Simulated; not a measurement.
Input (wB97X-V/def2-TZVPD) for ScF₃ in an excited triplet state (the ground state is a closed-shell singlet), a single point at a D3h geometry from B3LYP-D3(BJ)/def2-TZVP:

Input:
```yaml
crystal:
  periodic: [false, false, false]
  atoms:
    - {symbol: Sc, position_ang: [0.00000000, 0.00000000, -0.00000000]}
    - {symbol: F, position_ang: [-1.68376152, -1.02125008, 0.09544745]}
    - {symbol: F, position_ang: [0.00850404, 1.81774207, -0.76345022]}
    - {symbol: F, position_ang: [1.67525747, -0.79649199, 0.66800276]}
basis:
  gaussian:
    orbitals: def2-TZVPD
hamiltonian:
  xc: {name: wB97X-V}
magnetization: {spin_polarized: true, initial_magnetization: 2}
output: {forces: true}
```

Output:

```
Functional definition: wB97X-V
integrals: 0.12 GiB planned
1139 factors; their error is unknown
integrals: 0.15 GiB planned
268 factors; integrals over basis functions are off by at most 6.0e-5 eV
mean field: 1.39 GiB planned
mean field evaluation 1: about -28844.0152 eV, gradient 3.1e1 eV
mean field evaluation 2: about -28842.3255 eV, gradient 4.6e1 eV
mean field evaluation 4: about -28848.3661 eV, gradient 3.1e0 eV
mean field evaluation 8: about -28848.5058 eV, gradient 2.0e-1 eV
mean field evaluation 16: about -28848.5520 eV, gradient 5.6e-3 eV
mean field evaluation 32: about -28848.5520 eV, gradient 5.3e-5 eV
mean field -28848.55204990 eV, -1060.1647335829 hartree, gradient 9.1e-6 eV, S^2 2.015617; 4 other end points of the search recorded, 0 dependent functions left out
the calculation of the forces begins
reference -28848.55204915 eV, -1060.1647335553 hartree; 25, 23 occupied and 143, 145 virtual orbitals, 1139 factors
Total energy: -28848.55204915 eV, -1060.1647335553 hartree
Atom 0 at     0.000000     0.000000    -0.000000 Å, force     0.000092     0.000056    -0.000005 eV/Å
Atom 1 at    -1.683762    -1.021250     0.095447 Å, force     0.036317     0.022027    -0.002059 eV/Å
Atom 2 at     0.008504     1.817742    -0.763450 Å, force    -0.000195    -0.039289     0.016499 eV/Å
Atom 3 at     1.675257    -0.796492     0.668003 Å, force    -0.036214     0.017206    -0.014435 eV/Å
Dipole moment:    -0.000014    -0.000009     0.000001 e Å
```
